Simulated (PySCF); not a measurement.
# Electric field gradients of SMILES C#[C][Hf]([C]#C)([C]#C)[C]#C, C$_{8}$H$_{4}$Hf

Geometry:
```tsv
atom	x (Å)	y (Å)	z (Å)
Hf1	-0.022	0.002	0.000
C2	0.006	-0.008	2.172
C3	0.033	-0.016	3.400
H4	0.062	-0.023	4.477
C5	2.023	-0.014	-0.728
C6	3.182	-0.022	-1.133
H7	4.200	-0.033	-1.486
C8	-1.033	1.789	-0.715
C9	-1.598	2.804	-1.112
H10	-2.092	3.695	-1.463
C11	-1.042	-1.774	-0.727
C12	-1.600	-2.784	-1.147
H13	-2.090	-3.669	-1.516
```

Method: field gradients with picture change at PBE0/pcSseg-1 (x2c-TZVPall-2c with s functions decontracted on Hf), two-component X2C with spin–orbit coupling (screened-nuclear two-electron part), no solvent, Gaussian nuclear model, PBE0-D3(BJ)/def2-SVP geometry; PySCF 2.14.0.

Quadrupole moments (barn): 177Hf 3.37. Density functionals give field gradients at transition metals only roughly, most of all for d10 centres.

**Question.** Give Vzz, the asymmetry η and eQq/h.

**Answer.** 
```tsv
nucleus	atoms	Vzz (au)	η	eQq/h (MHz)
177Hf	Hf1	0.108	0.70	85.5
```

**Question.** What do the heavy atoms' gradients become without picture change?

**Answer.** 
| atoms | with picture change | without |
| --- | --- | --- |
| Hf1 | 0.108 | 0.118 |

Vzz in au. Without picture change the untransformed operator acts on decoupled orbitals, whose amplitude near the nucleus is too large.

Run time: the PySCF run behind this (13 atoms in its input) took 11 min of wall time on one thread of Arm Neoverse V1, with a peak memory of 2 GiB. The host was shared with other jobs, which can slow a run.
